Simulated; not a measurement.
Reactions of C$_{3}$H$_{8}$BN, SMILES `C=CB(C)N`.

Calculated with an electronic-structure code (gas phase, PBE0-D4/def2-TZVP geometries, no zero-point term in ΔE). CCSD(T)/CBS is the MP2 limit (def2-TZVPP, def2-QZVPP) plus CCSD(T) − MP2 in def2-TZVPP, frozen cores. This one scheme is used for every species, atoms too. For atomizations the MP2-based limit and the directly extrapolated one differ by several kJ/mol either way, and by 10 to 25 for some Ge, Se and Sn compounds, so smaller differences from it don't rank the levels. Functionals use def2-TZVPP. B3LYP here is the variant with VWN-RPA as its local correlation; programs differ in this. No spin–orbit coupling; open shells (•) take unrestricted orbitals. Spin–orbit coupling would lower the free atoms: a little for B, C. def2 core potentials past Kr. Bonds to I are less sure, by a few kJ/mol each and by 10 to 20 or more in all where they break to atoms, as the def2 sets lack core-valence functions. One conformer a species, not always the lowest.

| reaction | B3LYP-D4 (kcal/mol) | CCSD(T)/CBS(def2) (kcal/mol) |
| --- | --- | --- |
| `C=CB(C)N` + `CO[SiH](F)Cl` → `CB(N)Cl` + `C=C[SiH](F)OC` | 6.1 | 6.4 |
| `C=CB(C)N` + `BN` → `BNB(C)N` + ethylene | -13.4 | -13.7 |
| `C=CB(C)N` + SiH₄ → `C=CB(C)[SiH3]` + NH₃ | 36.7 | 36.2 |
| `C=CB(C)N` + H₂ → `CBN` + ethylene | -1.4 | -1.1 |
| `C=CB(C)N` + HCl → `CB(N)Cl` + ethylene | -18.6 | -18.4 |
| `C=CB(C)N` + `BI` → `C=CBI` + `CBN` | -5.2 | -4.4 |
| `C=CB(C)N` + `[AlH2][S][SiH3]` → `C=C[SiH2][S][AlH2]` + `CBN` | 1.6 | 1.7 |
| `C=CB(C)N` + `C=N` → `C=CB(C)C=N` + NH₃ | 29.7 | 29.2 |
| `C=CB(C)N` → B• + 3 C• + 8 H• + N• | 1267.2 | 1257.5 |
| `C=CB(C)N` → `BNC(=C)C` | 18.3 | 19.6 |

Largest T1 diagnostic: 0.014, for B•.

Wall times of runs on species here (2 to 14 atoms): PBE0-D4/def2-TZVPP single point (20 runs), 0.05 to 8.5 s each on 2 to 4 threads, plus one NVIDIA H100 GPU for one of the runs; PBE0-D4/def2-TZVP vibrational analysis (16 runs), 0.15 s to 3.3 min each on 2 to 4 threads. They ran on various AMD EPYC, Arm Neoverse and Intel Xeon processors (where recorded). Some hosts and some GPUs were shared, and the program was a development build.
